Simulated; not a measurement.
`OB(O)CI` + `CCO` → `CCOB(O)O` + `CI`  (ligand exchange at a B–C bond)

Isolated molecules relaxed with PBE0-D4/def2-TZVP; ΔE leaves out vibrations. CBS: MP2 limit from def2 TZ/QZ plus the TZ coupled-cluster correction, frozen cores. Functionals use def2-TZVPP. def2 core potentials past Kr. For I outer-core shells are correlated without core-valence functions, which leaves a few kJ/mol of doubt a bond. Each species was taken in one conformer, which may not be the lowest.

CCSD(T)/CBS gives -127.5 kJ/mol.

**Question.** Another level gave -126.8 kJ/mol. Which?
A. r2SCAN/def2-TZVPP
B. HF/def2-TZVPP
C. PBE-D4/def2-TZVPP
D. PBE0/def2-TZVPP

**Answer.** D. PBE0 -126.8, r2SCAN -131.1, HF/def2-TZVPP -148.3, PBE-D4 -119.6 kJ/mol.

Largest T1 diagnostic among the species: 0.011.

The D4 term adds +3.3 kJ/mol with B3LYP and +1.6 kJ/mol with PBE0; it sums over pairs of atoms, weighted by their polarisabilities, and B3LYP, whose exchange is more repulsive, gets the larger term. In def2-TZVPP, CCSD(T) changes the Hartree–Fock value by +19.4 kJ/mol (the triples alone add +2.8 kJ/mol) and MP2 changes it by +20.4 kJ/mol. From PBE to PBE0 (25 % exact exchange), in def2-TZVPP and without D4, ΔE moves by −5.4 kJ/mol.

B3LYP here is the variant with VWN-RPA as its local correlation; programs differ in this.

CCSD(T)/CBS has its own doubt, a few kJ/mol and more with outer-core shells, so smaller differences from it don't rank the levels.

Wall times of runs on species here (5 to 13 atoms): PBE-D4/def2-TZVPP single point (4 runs), 0.65 to 3 s each on 2 to 4 threads, plus one NVIDIA H100 GPU for one of the runs; PBE0-D4/def2-TZVP vibrational analysis (3 runs), 15 s to 2.5 min each on 2 to 4 threads. They ran on various AMD EPYC and Arm Neoverse processors (where recorded). Some hosts and some GPUs were shared with other jobs. The program was a development build.
